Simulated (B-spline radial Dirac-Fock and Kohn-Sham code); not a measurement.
# Fl: non-radiative channels of the M4 vacancy

System: the Fl atom in the configuration [Rn] 5f14 6d10 7s2 7p2 (predicted ground configuration).

Model: one-electron (LDA, Dirac) transition rates at Dirac-Fock energies. Program: a radial B-spline solver. Kinetic energies are configuration averages from the vacuum level; the two-hole energies are estimated from single-hole states.

```
transition  kinetic energy (eV)  width (meV)  share (%)
   M4-M5O4                96.83          248        4.0
   M4-M5O6                344.7          386        6.2
   M4-N3N4               2962.2          226        3.6
   M4-N4N4               3361.7          218        3.5
   M4-N4N5               3494.1          409        6.5
   M4-N4N6               4022.4          270        4.3
   M4-N4N7               4056.4          308        4.9
   M4-N5N6               4151.5          341        5.4
   M4-N6N6               4675.6          337        5.4
   M4-N6N7               4712.5          943       15.0
```

The listed channels hold 59 % of the non-radiative rate. Summed by principal shells, of 6.27 eV in all: MNN 61.8 %, MNO 21.8 %, MMO 11.3 %, MNP 1.9 %, MOO 1.9 %, MMP 0.8 %.

Values without a named source are computed, but for edge energies of neutral atoms, which are taken from tables.
